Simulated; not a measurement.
Results of a calculation; reference values are marked as such.
Problem. The table gives one normalised radial function P(r) = r R(r) of Bk33+ in [Kr] 4d10 4f14 5s2 5p2 (r in bohr). Level of theory: scalar-relativistic Kohn-Sham, PBEsol, spin-polarised, spherical densities, finite nucleus; open shells are filled with parallel spins first (spin-orbit coupling, left out, can overturn this in heavy ions); Fermi nuclear charge, rms radius 5.82 fm (estimated from 0.836 A^(1/3) + 0.57 fm) (a radial shooting solver on a logarithmic mesh with Libxc functionals).

| r | P |
|---|---|
| 0.001905 | 0.0219 |
| 0.002797 | 0.0397 |
| 0.00414 | 0.0718 |
| 0.006127 | 0.1266 |
| 0.009067 | 0.2138 |
| 0.01331 | 0.3324 |
| 0.0197 | 0.4604 |
| 0.02916 | 0.5040 |
| 0.04315 | 0.3043 |
| 0.06335 | -0.2006 |
| 0.09375 | -0.6787 |
| 0.1387 | -0.3364 |
| 0.2053 | 0.7421 |
| 0.3015 | 0.7278 |
| 0.4461 | -0.9128 |
| 0.6603 | -1.5301 |
| 0.9771 | -0.5417 |
| 1.435 | -0.0432 |

Which n and l does it have? It may be an empty orbital.

Solution. n = 5, l = 1: the number of nodes gives n - l - 1 = 3, the rise at small r (about r^(l+1), flatter next to the nucleus through relativity) gives l, and the extent must fit the shell. The curve is that of 5p up; the table hardly tells the two spins apart. 5p up: eigenvalue -1113.2 eV, 3 radial nodes at r = 0.0555, 0.158, 0.365 bohr, <r> = 0.606 bohr, 90 % of the charge inside 0.846 bohr.

Timing: the calculation behind this took 0.27 s (wall time) on one thread (processor not recorded).
